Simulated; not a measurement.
Reaction (ligand exchange at a Mg–O bond): `C[CH](C)[Mg][OH]` + NH₃ → `C[CH](C)[Mg][NH2]` + H₂O

Computed with an electronic-structure code on PBE0-D4/def2-TZVP structures; ΔE is electronic, products minus reactants. CBS: MP2 limit from def2 TZ/QZ plus the TZ coupled-cluster correction, frozen cores. This one scheme is used for every species. Functionals use def2-TZVPP. B3LYP here is the variant with VWN-RPA as its local correlation; programs differ in this. HSE06 is defined as in plane-wave codes. For Mg outer-core shells are correlated without core-valence functions, which leaves a few kJ/mol of doubt a bond. Each species was taken in one conformer, which may not be the lowest.

| level | ΔE (kcal/mol) | difference from CCSD(T)/CBS |
| --- | --- | --- |
| LDA (SPW92) | 15.2 | -0.6 |
| PBE-D4 | 15.3 | -0.5 |
| revPBE-D4 | 15.0 | -0.8 |
| r2SCAN-D4 | 16.5 | 0.7 |
| B97M-V | 16.6 | 0.8 |
| B3LYP-D4 | 16.4 | 0.6 |
| r2SCANh-D4 | 16.4 | 0.6 |
| r2SCAN0-D4 | 16.4 | 0.6 |
| HSE06-D4 | 15.4 | -0.4 |
| BHLYP-D4 | 16.8 | 1.0 |
| ωB97X-V | 16.4 | 0.6 |
| B2PLYP | 16.6 | 0.8 |
| PBE-QIDH | 15.8 | 0.0 |
| PBE | 15.5 | -0.3 |
| revPBE | 15.5 | -0.3 |
| BLYP | 16.7 | 0.9 |
| r2SCAN | 16.5 | 0.7 |
| PBE0 | 15.6 | -0.2 |
| B3LYP | 16.7 | 0.9 |
| r2SCANh | 16.5 | 0.7 |
| r2SCAN0 | 16.4 | 0.6 |
| HSE06 | 15.6 | -0.2 |
| BHLYP | 17.1 | 1.3 |
| LC-ωPBE | 16.6 | 0.8 |
| RPA@PBE/def2-TZVPP | 14.7 | -1.1 |
| HF/def2-SVP | 19.3 | 3.5 |
| MP2/def2-SVP | 18.6 | 2.8 |
| CCSD/def2-SVP | 18.4 | 2.6 |
| CCSD(T)/def2-SVP | 18.1 | 2.3 |
| HF/def2-TZVPP | 17.3 | 1.5 |
| MP2/def2-TZVPP | 15.9 | 0.1 |
| SCS-MP2/def2-TZVPP | 16.1 | 0.3 |
| CCSD/def2-TZVPP | 15.7 | -0.1 |
| CCSD(T)/def2-TZVPP | 15.4 | -0.4 |
| HF/def2-QZVPP | 17.4 | 1.6 |
| MP2/def2-QZVPP | 16.1 | 0.3 |
| SCS-MP2/def2-QZVPP | 16.4 | 0.6 |
| HF/CBS(def2) | 17.4 | 1.6 |
| MP2/CBS(def2) | 16.2 | 0.4 |
| CCSD/CBS(def2) | 16.1 | 0.3 |
| CCSD(T)/CBS | 15.8 | 0 |

Largest T1 diagnostic among the species: 0.010.

In def2-TZVPP, CCSD(T) changes the Hartree–Fock value by −1.9 kcal/mol (the triples alone add −0.3 kcal/mol) and MP2 changes it by −1.5 kcal/mol. At CCSD(T), def2-SVP lies +2.3 kcal/mol from the extrapolated value and def2-TZVPP −0.4 kcal/mol. Leaving LDA and LC-ωPBE aside and taking each functional with its dispersion term where it has one, the values, not all of them listed here, spread over 1.9 kcal/mol, from revPBE-D4 to CAM-B3LYP-D4.

CCSD(T)/CBS has its own doubt, a few kJ/mol and more with outer-core shells, so smaller differences from it don't rank the levels.

Wall times of runs on species here (3 to 14 atoms): LC-wPBE/def2-TZVPP single point, 0.75 s on 2 threads; BHLYP-D4/def2-TZVPP single point (4 runs), 0.25 to 2.9 s each on 2 to 4 threads; B3LYP-D4/def2-TZVPP single point (4 runs), 0.25 to 4.1 s each on 2 to 4 threads; B97M-V/def2-TZVPP single point (4 runs), 0.55 to 8.5 s each on 2 to 4 threads; CCSD(T)/def2-QZVPP single point (2 runs), 1.4 to 10 s each on 2 threads; CCSD(T)/def2-TZVPP single point (4 runs), 0.3 s to 4 min each on 2 to 4 threads. They ran on AMD EPYC 7R13 or AMD EPYC 9R45 (where recorded). Some hosts were shared with other jobs. The program was a development build.
